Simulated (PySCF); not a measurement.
C₄H₅Cl, singlet, at a GFN2-xTB geometry.

Here is a job for PySCF.
```python
from pyscf import gto, scf, ci

mol = gto.M(
    atom='''
C    -2.801476   -0.633108    0.766943
C    -1.871615   -0.101536   -0.020548
C    -0.456595   -0.182294    0.256158
C     0.463048    0.355035   -0.541909
Cl    2.146064    0.263830   -0.220835
H    -2.541530   -1.161481    1.669212
H    -3.850311   -0.559354    0.538807
H    -2.153532    0.425229   -0.922368
H    -0.160339   -0.705839    1.154088
H     0.222455    0.887738   -1.449404
''',
    basis='cc-pvdz',
    charge=0,
    spin=0,
    verbose=4,
    max_memory=1800,
)

mf = scf.RHF(mol)
mf.kernel()

myci = ci.CISD(mf, frozen=9)
myci.kernel()
print('E(CISD) = %.10f' % myci.e_tot)
```

Question: What does this run give for the SCF-reference HOMO-LUMO gap, total energy, SCF-reference HOMO energy, nuclear repulsion energy, number of basis functions, SCF-reference Mulliken (on the basis functions themselves) charges in atom order?

Answer: 
- SCF-reference HOMO-LUMO gap: 11.72 eV
- total energy: -614.445917 Ha
- SCF-reference HOMO energy: -8.80 eV
- nuclear repulsion energy: 185.2892 Eh
- number of basis functions: 99
- SCF-reference Mulliken (on the basis functions themselves) charges in atom order: C1 -0.01, C2 -0.09, C3 0.05, C4 -0.09, Cl5 -0.09, H6 0.04, H7 0.05, H8 0.02, H9 0.04, H10 0.07
